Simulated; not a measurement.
Results at the PBE0-D4/def2-TZVP geometry: HOMO–LUMO gap (B3LYP/def2-TZVPP) 6.64 eV; LUMO energy (PBE/def2-TZVPP) -1.31 eV; HOMO energy (ωB97M-V/def2-TZVPP) -9.82 eV.

Each molecule was computed in one conformer, which needn't be the lowest.

(1) Which molecule gave them?
A. `C=C(F)BS`
B. `C=[N][Al]1[CH2]C[O]1`
C. `NC1(O)SS1`
D. `OC[SiH]1CO1`

## Answers

(1) D. The others give `C=C(F)BS`: 5.43, -2.78, -9.89; `C=[N][Al]1[CH2]C[O]1`: 5.03, -2.45, -9.13; `NC1(O)SS1`: 3.89, -2.62, -8.24.

B3LYP here is the variant with VWN-RPA as its local correlation; programs differ in this.

Wall-clock times of runs on species here: PBE0-D4/def2-TZVP vibrational analysis (4 runs), 2.4 to 3.6 min each. They ran on 2 to 4 threads of Arm Neoverse V1 or Arm Neoverse V2. Shared hosts; development build.
